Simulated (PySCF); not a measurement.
# First hyperpolarisability: methyl 2-furoate (SMILES COC(=O)c1ccco1)

Geometry (Å), atoms numbered from 1 in this order:
```xyz
15

C     2.8955   -0.1209   -0.4814
O     1.4906   -0.0006   -0.6082
C     0.7856   -0.3422    0.4725
O     1.2713   -0.7306    1.5059
C    -0.6585   -0.1939    0.2699
C    -1.6887   -0.4392    1.1392
C    -2.8815   -0.1283    0.4299
C    -2.4773    0.2801   -0.8116
O    -1.1421    0.2432   -0.9148
H     3.1812   -1.1561   -0.2427
H     3.2749    0.5334    0.3177
H     3.3176    0.1771   -1.4480
H    -1.5783   -0.7988    2.1592
H    -3.9060   -0.1968    0.7883
H    -3.0176    0.6151   -1.6937
```

The calculation used quadratic response CAM-B3LYP/aug-cc-pVDZ first hyperpolarisability, Taylor convention, gas phase (PySCF). Geometry: PBE0-D3(BJ)/def2-SVP.

Problem. Give β for the processes computed.

Solution. In au, Taylor convention; the vector part is βᵢ = ⅓ Σⱼ (βᵢⱼⱼ + βⱼᵢⱼ + βⱼⱼᵢ); β∥ is 3/5 of the vector part along the dipole, the dipole points from − to +:
| process | λ (nm) | β vector norm | β∥ | β HRS | depolarisation ratio |
| --- | --- | --- | --- | --- | --- |
| static β(0;0,0) | ∞ | 252.7 | 131.8 | 145.1 | 2.59 |
| second harmonic β(−2ω;ω,ω) | 1907 | 278.8 | 144.4 | 157.7 | 2.65 |
| Pockels β(−ω;ω,0) | 1907 | 261.0 | 135.8 | – | – |
| second harmonic β(−2ω;ω,ω) | 1064 | 352.6 | 179.8 | 192.8 | 2.80 |
| Pockels β(−ω;ω,0) | 1064 | 280.8 | 145.4 | – | – |

Problem. Which lowest excitations, dipole and polarisabilities go with it?

Solution. S1 5.33 eV (f = 0.384); S2 5.39 eV (f = 0.000); S3 6.24 eV (f = 0.005); dipole 1.87 D; isotropic α 83.1 au static, 83.5 au at 1907 nm, 84.2 au at 1064 nm, 84.5 au at 953.5 nm, 87.8 au at 532 nm.

The PySCF run behind this (15 atoms in its input) took 67 s on one thread of Arm Neoverse V1, with a peak memory of 1.1 GiB. The host was shared with other jobs.
